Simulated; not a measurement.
Consider the substitution at a C–N bond: `C=C([SiH3])NBF` + `BS` → `BSC(=C)[SiH3]` + `NBF`.

Program: an electronic-structure code. Geometries: PBE0-D4/def2-TZVP. ΔE: electronic, gas phase. CCSD(T)/CBS is the MP2 limit (def2-TZVPP, def2-QZVPP) plus CCSD(T) − MP2 in def2-TZVPP, frozen cores. This one scheme is used for every species. DFT in def2-TZVPP. One conformer a species, not always the lowest.

```json
{"species": "`C=C([SiH3])NBF`", "r2SCAN energy (Eh)": "-549.38350"}
{"species": "`BS`", "r2SCAN energy (Eh)": "-424.82614"}
{"species": "`BSC(=C)[SiH3]`", "r2SCAN energy (Eh)": "-792.87513"}
{"species": "`NBF`", "r2SCAN energy (Eh)": "-181.33979"}
```

Work out ΔE.

ΔE = (-792.87513) + (-181.33979) − (-549.38350) − (-424.82614) = -0.00528 Eh = -0.14 eV. CCSD(T)/CBS gives -0.19 eV.

Largest T1 diagnostic among the species: 0.015.

The D4 term adds −0.04 eV with B3LYP and −0.02 eV with PBE0; it sums over pairs of atoms, weighted by their polarisabilities, and B3LYP, whose exchange is more repulsive, gets the larger term. In def2-TZVPP, CCSD(T) changes the Hartree–Fock value by −0.10 eV (the triples alone add −0.03 eV) and MP2 changes it by −0.17 eV.

B3LYP here is the variant with VWN-RPA as its local correlation; programs differ in this.

Wall times of runs on species here (5 to 13 atoms): PBE0-D4/def2-TZVPP single point (4 runs), 0.45 to 4.3 s each; CCSD(T)/def2-TZVPP single point (4 runs), 1.5 s to 17 min each. They ran on 2 to 4 threads of various AMD EPYC and Arm Neoverse processors (where recorded). Some hosts were shared, so the times are rough. The program was a development build.
